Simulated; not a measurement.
Reactions of `C[SiH](N)O[SiH3]`.

Computed with an electronic-structure code on PBE0-D4/def2-TZVP structures; ΔE is electronic, products minus reactants. CBS: MP2 limit from def2 TZ/QZ plus the TZ coupled-cluster correction, frozen cores. This one scheme is used for every species. DFT in def2-TZVPP. B3LYP here is the variant with VWN-RPA as its local correlation; programs differ in this. Elements past krypton have def2 core potentials. For Se, Sn outer-core shells are correlated without core-valence functions, which leaves a few kJ/mol of doubt a bond. Scalar relativity is left out up to krypton. Each species was taken in one conformer, which may not be the lowest. Close contacts that the SMILES don't draw, and that count in the energies: H···Al 2.01 Å in `[AlH2][SiH2][SiH2][SiH3]`.

```csv
reaction,ωB97M-V (kcal/mol),B3LYP-D4 (kcal/mol),MP2/CBS(def2) (kcal/mol),ωB97X-V (kcal/mol),CCSD(T)/CBS(def2) (kcal/mol)
`C[SiH](N)O[SiH3]` + `C[SeH]` → `C[SiH](N)[SeH]` + `CO[SiH3]`,25.8,25.7,26.4,25.1,26.0
`C[SiH](N)O[SiH3]` + CH₃OH → `CO[SiH](N)O[SiH3]` + CH₄,-28.2,-29.3,-28.8,-28.2,-28.4
`C[SiH](N)O[SiH3]` + H₂S → `C[SiH](S)O[SiH3]` + NH₃,-0.7,-0.9,-2.1,-0.8,-1.2
`C[SiH](N)O[SiH3]` + NH₃ → `C[SiH](N)N` + silanol,16.5,17.4,16.6,16.6,16.8
`C[SiH](N)O[SiH3]` + `C=CCN` → `C=CCN[SiH3]` + `C[SiH](N)O`,12.9,13.3,12.8,13.1,13.2
`C[SiH](N)O[SiH3]` + CH₃NH₂ → `CN[SiH](C)N` + silanol,15.8,16.3,15.5,15.9,15.9
`C[SiH](N)O[SiH3]` + HCl → `N[SiH](Cl)O[SiH3]` + CH₄,-27.0,-27.4,-28.2,-26.9,-26.9
`C[SiH](N)O[SiH3]` + `N=C=O` → `O=C=N[SiH3]` + `C[SiH](N)O`,4.9,5.2,4.1,4.7,4.8
`C[SiH](N)O[SiH3]` + `C[O][Sn][F]` → `CO[SiH](N)O[SiH3]` + `[CH3][Sn][F]`,-0.5,0.5,0.7,0.2,-0.2
`C[SiH](N)O[SiH3]` + `C[SiH2][SiH2][AlH2]` → `[AlH2][SiH2][SiH2][SiH3]` + `CO[SiH](C)N`,43.2,42.7,46.7,42.1,43.8
```

Largest T1 diagnostic: 0.018, for `N=C=O`.

Wall times of runs on species here (2 to 15 atoms): PBE0-D4/def2-TZVPP single point (26 runs), 0.2 to 6.5 s each on 2 to 4 threads, plus one NVIDIA H100 GPU for 4 of the runs; PBE0-D4/def2-TZVP vibrational analysis (19 runs), 1.5 s to 4.2 min each on 2 to 4 threads, plus one NVIDIA H100 GPU for one of the runs. They ran on various AMD EPYC and Arm Neoverse processors (where recorded). Some hosts and some GPUs were shared with other jobs. The program was a development build.
